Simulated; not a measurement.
Neutral oganesson, configuration [Rn] 5f14 6d10 7s2 7p5 7d1 (a chosen configuration; the ground configuration is not known). Calculated with a radial shooting solver on a logarithmic mesh with Libxc functionals: Dirac Kohn-Sham, LDA (Slater exchange, Perdew-Wang correlation), spin-unpolarised, spherical densities, point nucleus; open shells fill j = l - 1/2 first.

Spin-orbit splittings of the eigenvalues, e(l+1/2) - e(l-1/2), with zeta = 2 splitting/(2l+1) and mean radii in bohr:

shell,occ.,splitting (eV),zeta (eV),<r> j=l-1/2,<r> j=l+1/2
2p,6,14940,9962,0.02724,0.04197
3p,6,3654,2436,0.08841,0.1147
3d,10,568.8,227.5,0.09745,0.1043
4p,6,1061,707.1,0.2020,0.2494
4d,10,157.5,62.99,0.2402,0.2521
4f,14,47.15,13.47,0.2308,0.2363
5p,6,317.1,211.4,0.4100,0.5002
5d,10,42.16,16.86,0.5224,0.5473
5f,14,9.790,2.797,0.6067,0.6208
6p,6,75.87,50.58,0.8427,1.056
6d,10,6.994,2.798,1.262,1.343
7p,5,9.888,6.592,2.053,2.836
7d,1,0.1167,0.04668,6.969,7.780

Timing: the run behind this took 0.22 s of wall time on one thread (processor not recorded).
